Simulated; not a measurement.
The gradient vanishes at this geometry of SiH5 (point group D3h).

```xyz
6

Si    -0.0001     0.0000     0.0000
H      1.5105     0.0000     0.0000
H      0.0002     1.3869    -0.7905
H     -0.7554     0.6478     1.1364
H     -0.7554    -0.6478    -1.1364
H      0.0002    -1.3869     0.7905
```
Charge 0, spin multiplicity 2.

Q: A frequency calculation with PBE/def2-TZVP, unrestricted follows. What does it show?

A: Minimum. Vibrational wavenumbers (cm⁻¹): 92, 329, 329, 783, 783, 962 (the lowest ones). At this point <S²> = 0.76.
